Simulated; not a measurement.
`C[CH](C)[AlH][NH2]`. Charge 0, multiplicity 1. Geometry: relaxed with PBE0-D4/def2-TZVP. It is one conformer, not always the lowest.

```xyz
15

C    -1.048    0.509   -0.983
C    -0.402    0.488    0.400
C    -1.232   -0.338    1.386
Al    1.476   -0.101    0.374
N     2.257   -0.469   -1.172
H    -1.087   -0.493   -1.423
H    -2.081    0.876   -0.939
H    -0.506    1.150   -1.684
H    -0.382    1.521    0.779
H    -1.312   -1.383    1.067
H    -0.804   -0.338    2.392
H    -2.257    0.046    1.466
H     2.353   -0.283    1.687
H     3.209   -0.780   -1.275
H     1.815   -0.402   -2.075
```

Problem. What is the dipole moment at PBE/def2-TZVPP? (Estimate.)

Solution. Computed: 1.07 D, with components (0.00, 0.05, -1.07) D in this frame, pointing from negative to positive charge.

Problem. And with r2SCAN, B3LYP, ωB97M-V? (Estimate.)

Solution. The calculation gave: r2SCAN 1.06 D, B3LYP 1.00 D, ωB97M-V 1.00 D.

Problem. Give the Mulliken charges with PBE, r2SCAN, ωB97M-V in def2-TZVPP. (Estimate.)

Solution. Computed: 
```
atom    PBE  r2SCAN  ωB97M-V
  C1  -0.27   -0.17    -0.35
  C2  -0.08   -0.09    -0.21
  C3  -0.28   -0.17    -0.35
 Al4   0.37    0.51     0.48
  N5  -0.40   -0.48    -0.38
  H6   0.08    0.04     0.11
  H7   0.07    0.03     0.10
  H8   0.08    0.04     0.11
  H9   0.05    0.01     0.08
 H10   0.08    0.04     0.11
 H11   0.09    0.05     0.12
 H12   0.07    0.03     0.10
 H13  -0.12   -0.15    -0.11
 H14   0.14    0.15     0.11
 H15   0.14    0.14     0.11
```

B3LYP here is the variant with VWN-RPA as its local correlation; programs differ in this.

Wall times of runs on this molecule (15 atoms): PBE0-D4/def2-TZVPP single point, 7 s; B97M-V/def2-TZVPP single point, 10 s; wB97M-V/def2-TZVPP single point, 17 s; PBE0-D4/def2-TZVP relaxation, 37 s; PBE0-D4/def2-TZVP vibrational analysis, 3.3 min. They ran on one NVIDIA H100 GPU, with 2 threads of AMD EPYC 7R13. The hosts and some GPUs were shared, and the program was a development build.
